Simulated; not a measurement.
C5H5, charge +1, singlet, geometry from GFN2-xTB (a state made from the parent by changing its charge); CCSD/STO-3G run with an electronic-structure code.

A correct input:

Input for the program:
Input:
```yaml
crystal:
  periodic: [false, false, false]
  atoms:
    - {symbol: C, position_ang: [0.50074537, 0.81819175, -0.32988210]}
    - {symbol: C, position_ang: [-0.70586189, 1.17009358, -0.08873302]}
    - {symbol: C, position_ang: [-1.00965129, -0.27913191, 0.33848979]}
    - {symbol: C, position_ang: [0.26297918, -1.10749204, 0.19311027]}
    - {symbol: C, position_ang: [1.27133515, -0.33588026, -0.26240290]}
    - {symbol: H, position_ang: [-1.35970528, 2.01262902, -0.11341136]}
    - {symbol: H, position_ang: [-1.34874892, -0.27046700, 1.37881688]}
    - {symbol: H, position_ang: [-1.80242205, -0.67186881, -0.30541626]}
    - {symbol: H, position_ang: [0.29282264, -2.15544713, 0.43482971]}
    - {symbol: H, position_ang: [2.30077447, -0.50953277, -0.49831117]}
basis:
  gaussian:
    orbitals: STO-3G
total_charge: 1
magnetization: {spin_polarized: false}
correlation: {method: ccsd}
```

It converges to -189.88914 Eh.

Edit:
```diff
 total_charge: 1
-magnetization: {spin_polarized: false}
+magnetization: {spin_polarized: true, initial_magnetization: 1}
 correlation: {method: ccsd}
```

### Question
What happens when this is run?

### Answer
initial_magnetization was given the multiplicity, not the unpaired electrons. The program stops before any SCF cycle: `Error: a molecule whose nuclei and cores have a total charge of 35 cannot have a net charge of 1 together with 1 unpaired electrons`.

Edit:
```diff
 correlation: {method: ccsd}
+kpoints:
+  mp_grid: {grid: [1, 1, 1]}
```

### Question
What does the program do after this edit?

### Answer
A plane-wave key was typed in a Gaussian-basis run. The program stops before any SCF cycle: `Error: invalid value for 'basis.gaussian': such a run doesn't read kpoints; remove what it names`.

Edit:
```diff
   gaussian:
-    orbitals: STO-3G
+    orbitals_basis: STO-3G
 total_charge: 1
```

### Question
Predict the outcome of the edited job.

### Answer
A key is misspelt. The program stops before any SCF cycle: `Error: YAML parse error: error: line 16 column 5: unknown field 'orbitals_basis', expected one of orbitals, fitting, final_grid, nuclear_model, ghost_atoms, point_charges, symmetry_tolerance_ang, pivot_positions_ang, initial_orbitals, maximum_overlap, occupati`.

Edit:
```diff
 magnetization: {spin_polarized: false}
-correlation: {method: ccsd}
+correlation: {method: ccsd, frozen_orbitals: {"C": 0}}
```

### Question
What happens when this is run?

### Answer
frozen_orbitals names only one element. The program stops before any SCF cycle: `Error: "frozen_orbitals" has no count for H`.
